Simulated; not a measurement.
Trial structure: H8O2Si3 (intended: SMILES O[SiH2][SiH2]O[SiH3]), all coordinates scaled by 1.20.

```xyz
13

O      3.8870     0.3487    -0.9776
Si     2.5689    -0.1175     0.5345
Si     0.0585     0.0236    -0.3901
O     -1.2486    -0.4444     1.1372
Si    -3.1401    -0.3043     0.3234
H      3.6670     1.4897    -1.2262
H      2.7687     1.0224     1.8668
H      2.8879    -1.7550     1.1085
H     -0.1169    -1.1244    -1.7208
H     -0.2360     1.6667    -0.9676
H     -3.3236    -1.4541    -1.0049
H     -3.4416     1.3392    -0.2496
H     -4.3310    -0.6907     1.5664
```
Charge 0, spin multiplicity 1.

**Question.** Does this structure survive relaxation with PBE0/def2-TZVP, restricted, and what comes out?

**Answer.** After 18 energy evaluations the energy has fallen by 200.3 kcal/mol and the intended bonds are there. Against the start: Newly counted as bonds: O1–H6 (1.19 → 0.96 Å), Si2–Si3 (2.68 → 2.35 Å), Si2–H7 (1.76 → 1.49 Å), Si2–H8 (1.76 → 1.48 Å), Si3–H9 (1.77 → 1.49 Å), Si3–H10 (1.77 → 1.49 Å), Si5–H11 (1.77 → 1.49 Å), Si5–H12 (1.77 → 1.49 Å), and likewise Si5–H13. The end point (C1): very flat minimum (lowest mode 19 cm⁻¹; its symmetry is not resolved).

Final geometry:
```xyz
13

O      3.4414     0.3065    -0.4348
Si     2.1264    -0.0918     0.4896
Si     0.1279     0.0960    -0.7406
O     -1.1429    -0.1370     0.2739
Si    -2.7677    -0.2734     0.4036
H      3.5015     1.2076    -0.7544
H      2.0308     0.7735     1.7024
H      2.3574    -1.4915     0.9264
H      0.0732    -0.8945    -1.8540
H      0.0344     1.4517    -1.3621
H     -3.2719    -1.3242    -0.5195
H     -3.4196     1.0194     0.0664
H     -3.0907    -0.6425     1.8029
```

Another start of this set ends 31.7 kcal/mol lower at this level ([SiH3]O[SiH2]O[SiH3]; C2). Bonds are judged by distance (1.2 times the sum of covalent radii, 1.32 for bridging hydrogen, 1.5 where pieces are held stiffly; atoms across a flat four-ring of two O, N, S or halogen bridges, and doubly bridged s-block atoms, are not joined).
